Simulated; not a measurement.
Exchange energies: the exact (Fock) value of the Kohn-Sham orbitals and density-functional approximations, as 100 (|E| - |E exact|)/|E exact|, negative where the magnitude is too small. Species: Mn [Ar] 3d5 4s2; Ca [Ar] 4s2. All-electron calculation, non-relativistic Kohn-Sham, PBE, spin-polarised, spherical densities, point nucleus. Program: a radial shooting solver on a logarithmic mesh with Libxc functionals. Every spin shell is full or empty, so the densities are truly spherical. Functionals are evaluated on that one density, not self-consistently.

exact (hartree): Mn -50.8762; Ca -35.1892
LDA: Mn -6.41; Ca -7.36
revPBE: Mn +0.02; Ca -0.15
OPTX: Mn +0.63; Ca +0.16
AM05: Mn -5.76; Ca -6.54
G96: Mn +0.41; Ca +0.12
revTPSS: Mn -0.48; Ca -0.55
MS2: Mn -0.02; Ca +0.01
MVS: Mn +0.03; Ca -0.21

Time and hardware: of two timed runs behind this, the shorter took 0.13 s of wall time and the longer 0.14 s, on one thread (processor not recorded).
